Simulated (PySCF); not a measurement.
## One elementary step

Start structure (CH7FOSi, closed shell), relaxed at PBE0-D4/def2-TZVP:

Si1  (0.661, 0.166, 1.232)
H2  (1.692, -0.594, 0.443)
O3  (-0.851, -0.275, 0.811)
C4  (-1.460, 0.029, -0.430)
H5  (0.908, 1.611, 0.982)
H6  (0.846, -0.185, 2.656)
H7  (1.715, -0.588, -1.239)
F8  (1.512, -0.508, -2.141)
H9  (-0.974, -0.505, -1.252)
H10  (-2.504, -0.279, -0.374)
H11  (-1.421, 1.103, -0.638)
(Å)

The step: CH₆OSi ([CH3][O][SiH3]) + HF → CH₅FOSi ([CH3][O][SiH2][F]) + H₂; bonds formed: Si1–F8, H2–H7; bonds broken: Si1–H2, H7–F8. PySCF 2.14 with density fitting (its default auxiliary sets; JK sets also for MP2 and CCSD(T)); basis: def2-TZVPP and def2-QZVPP; cores frozen in the correlated methods. Extrapolation: Hartree–Fock as exp(−7.88 √X), correlation as X^−2.97. Energies below are by CCSD(T) at an estimated basis limit (MP2 extrapolated from triple and quadruple zeta, plus CCSD(T) − MP2 in triple zeta).

What are the electronic barrier and the energy of the step, from the start structure to the end structure? (To be estimated.)

By the calculation: Barrier 127.7 kJ/mol; step energy -127.5 kJ/mol (downhill); reverse barrier, their difference, 255.1 kJ/mol. Barrier and step energy count from the start structure, the reverse barrier from the end structure.

The saddle point: One imaginary mode of 1040i cm⁻¹.
```tsv
pair	start (Å)	saddle (Å)	end (Å)
Si1–F8	3.54	1.99	1.60
H2–H7	1.68	0.98	0.75
Si1–H2	1.50	1.70	4.18
H7–F8	0.93	1.19	2.68
```

Zero-point energy (harmonic, PBE0-D4): ZPE is 206.5 kJ/mol at the start and 202.2 kJ/mol at the saddle, so the barrier goes from 127.7 to 123.4 kJ/mol.

T1 diagnostic: at most 0.013.

Labels in which every atom is bracketed show which atoms are joined, not bond orders.

For scale, one of the runs: CCSD(T)/def2-TZVPP, 233 basis functions, launched by `OMP_NUM_THREADS=4 python run.py`. Time: 15 min of wall clock on 4 CPU threads of an Arm Neoverse V2; the host was shared. Peak host memory: 4.5 GiB.
